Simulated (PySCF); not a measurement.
**NMR parameters from quadrupole coupling constants**

Species: C₅H₇N₂O (charge +1).
SMILES with atom numbers: `[CH3:1][C:2](=[O:3])[c:4]1[cH:5][nH+:6][cH:7][nH:8]1` (hydrogens: H9, H10, H11 on C1; H12 on C5; H13 on N6; H14 on C7; H15 on N8)

Geometry (GFN2-xTB, Å), atoms numbered from 1 in this order:
```xyz
15
C5H7N2O angstrom
C     -2.358    0.252    0.544
C     -1.376   -0.594   -0.184
O     -1.616   -1.579   -0.829
C      0.063   -0.165   -0.097
C      0.745    0.857    0.508
N      2.061    0.691    0.200
C      2.199   -0.390   -0.566
N      1.002   -0.916   -0.753
H     -2.115    0.282    1.604
H     -3.358   -0.153    0.414
H     -2.328    1.272    0.164
H      0.391    1.664    1.118
H      2.814    1.296    0.507
H      3.126   -0.765   -0.961
H      0.747   -1.743   -1.286
```

Computed at B3LYP/pcJ-1 (PySCF, non-relativistic):

```
atom                     environment  nucleus  spin I    Q (b)  CQ = χzz (MHz)      η
  O3                   ketone oxygen      17O     5/2  -0.0256          11.683  0.522
  N6  three-coordinate ring nitrogen      14N       1  0.02044          -2.142  0.207
  N8                   ring nitrogen      14N       1  0.02044          -1.738  0.423
```

Task: At 9.4 T, set νQ = 3|CQ|/[2I(2I − 1)] beside the Larmor frequency (|g| × 7.62259 MHz/T × B; g(17O) = −0.75752, g(14N) = 0.40376), and give PQ = |CQ|√(1 + η²/3).

Result: 
```
atom  PQ (MHz)  νQ (MHz)  ν0 (MHz)  νQ/ν0
  O3     12.20     1.752     54.28  0.032
  N6     2.157     3.213     28.93  0.111
  N8     1.789     2.608     28.93  0.090
```

For O3: PQ = 11.68 × 1.0445, νQ = 11.68 × 0.1500, ν0 = 5.7742 MHz/T × 9.4 T.

Task: For half-integer spins with νQ below a tenth of ν0, find the second-order shift of the centre of gravity of the central transition at 9.4, 14.1 and 18.8 T.

Result: From −(3/40)(PQ/ν0)²[I(I + 1) − 3/4]/[I(2I − 1)]², which goes as 1/B² (ppm):

```json
{"site": "17O at O3", "9.4 T": "-303", "14.1 T": "-135", "18.8 T": "-75.8"}
```

Task: A static spin 1 shows, to first order, a doublet split by νQ with the field along z of the gradient, and by (3/4)|CQ|(1 + η) and (3/4)|CQ|(1 − η) along y and x. Give the last two for 14N.

Result: N6: 1.939 and 1.274 MHz; N8: 1.855 and 0.753 MHz.

Task: In the extreme-narrowing limit, with isotropic tumbling and one correlation time, the quadrupolar linewidth goes as PQ². What relative widths follow for the 14N sites?

Result: N6 1, N8 0.69, with N6 as 1.

Task: Quadrupolar 1/T1 and linewidth for τc = 4 ps (extreme narrowing, isotropic tumbling)?

Result: 1/T1 = 1/T2 = (3π²/10)(2I + 3)/[I²(2I − 1)] × PQ² × τc; the width is 1/(πT2).

```
     site  spin factor (2I + 3)/[I²(2I − 1)]  1/T1 (s⁻¹)  T1 (ms)  linewidth (Hz)
17O at O3                              0.320         564     1.77             180
14N at N6                              5.000         276     3.63            87.7
14N at N8                              5.000         190     5.27            60.4
```

The structure is a single GFN2-xTB conformer in the gas phase; no vibrational or solvent corrections. GFN2-xTB bond lengths can be off by several hundredths of an ångström, more for odd bonds, and the gradients follow them. A larger basis could move these couplings by a tenth or more.

These values come from a run that also computed spin–spin couplings. On an Arm Neoverse V2 with one thread, shared host, this took 86 s of wall time.
